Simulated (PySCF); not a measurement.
Work out the structure from these simulated measurements.

Formula: C7H8N2.

| Property | Result |
| --- | --- |
| NMR, other nuclei | isotropic shieldings of nuclei other than C and H, by class: -98 (1 N), -34 (1 N) ppm [GIAO PBE0/pcSseg-1] |
| UV, first state | lowest singlet excitation: 4.84 eV (256 nm, f = 0.001) [TDDFT PBE0/def2-SVPD] |
| Polarisability | 89.7 au [PBE0/def2-SVPD] |
| Dipole | 3.47 D [PBE0/def2-SVPD] |
| Rotational structure | rotational constants A, B, C: 2.005, 1.313, 0.999 GHz [GFN2-xTB] |
| UV, strongest line | among the 6 lowest singlet transitions: S3 at 6.47 eV (192 nm, f = 0.036) [TDDFT PBE0/def2-SVPD] |
| Triplet | lowest triplet excitation (Tamm–Dancoff): 4.10 eV [TDA PBE0/def2-SVPD] |
| 13C NMR | chemical shifts (computed TMS as zero) by class: 167.9 (1 C), 118.5 (1 C), 85.0 (1 C), 79.1 (1 C), 40.6 (1 C), 33.3 (1 C), 20.0 (1 C) ppm [GIAO PBE0/pcSseg-1] |

Gas-phase values; electronic properties from PySCF, density fitting. Levels stand in brackets. Isolated species at its GFN2-xTB geometry (one conformer only). NMR classes are plain means over equivalent atoms (diastereotopic ones count apart unless rotation or inversion swaps them), as if these changed places fast.

Problem. Propose a structure and show how it fits.

Solution. Numbering: `[CH:1]#[C:2][CH2:3]/[N:4]=[C:5](/[CH3:6])[CH2:7][C:8]#[N:9]`. Its formula, C7H8N2, gives 5 degrees of unsaturation: 0 rings and 5 π bonds in the structure found. 7 carbons fall into 7 classes; from least to most shielded: imine carbon [C5] (167.9 ppm), nitrile carbon [C8] (118.5 ppm), alkyne carbon [C2] (85.0 ppm), terminal alkyne carbon [C1] (79.1 ppm), sp3 carbon bound to nitrogen [C3] (40.6 ppm), methyl carbon [C6] (33.3 ppm), sp3 carbon next to a nitrile [C7] (20.0 ppm). The other shieldings belong to: -98 ppm, imine nitrogen [N4]; -34 ppm, nitrile nitrogen [N9]. S1 is mainly HOMO→LUMO (weight 0.95); the largest Löwdin shares of the orbital it empties are 0.48 on the imine nitrogen, 0.09 on the sp3 carbon bound to nitrogen, 0.08 on the terminal alkyne carbon and 0.08 on the imine carbon, of the orbital it fills 0.29 on the imine carbon, 0.29 on the imine nitrogen, 0.07 on the sp3 carbon next to a nitrile and 0.05 on the nitrile nitrogen. The optimised geometry has point group C1 and is an asymmetric top. Structure: `C#CC/N=C(/C)CC#N`. Computed isomers that give other values at the same levels: `C#C[C@@H](C#N)C1CNC1` (13C chemical shifts (computed TMS as zero) by class: 122.0 (1 C), 82.5 (1 C), 78.9 (1 C), 53.2 (1 C), 53.2 (1 C), 40.8 (1 C), 26.5 (1 C) ppm); `Cc1ccc(C#N)n1C` (rotational constant A: 3.347 GHz; this holds for the one conformer computed); `C/N=C\c1ccncc1` (13C chemical shifts (computed TMS as zero) by class: 164.7 (1 C), 156.4 (2 C), 145.1 (1 C), 126.9 (2 C), 43.2 (1 C) ppm). The assignments are read from this structure; whether some other isomer fits the data as well wasn't checked.

Shape of the structure used: `[CH:1]#[C:2][CH2:3]/[N:4]=[C:5](/[CH3:6])[CH2:7][C:8]#[N:9]`: C2–C3–N4–C5 66°, N4–C5–C7–C8 74°.

Cost: 5 timed runs behind this (inputs of 17 atoms) took 21 s to 2.6 min of wall time each (median 33 s), on one thread of Arm Neoverse V2 or Intel Xeon 6975P-C (where recorded). For example: PBE0/pcSseg-1 NMR shielding (3 runs), 21 to 36 s each; TDDFT PBE0/def2-SVPD, 33 s. The times give a sense of scale, and aren't a controlled comparison. Some hosts were shared with other jobs.
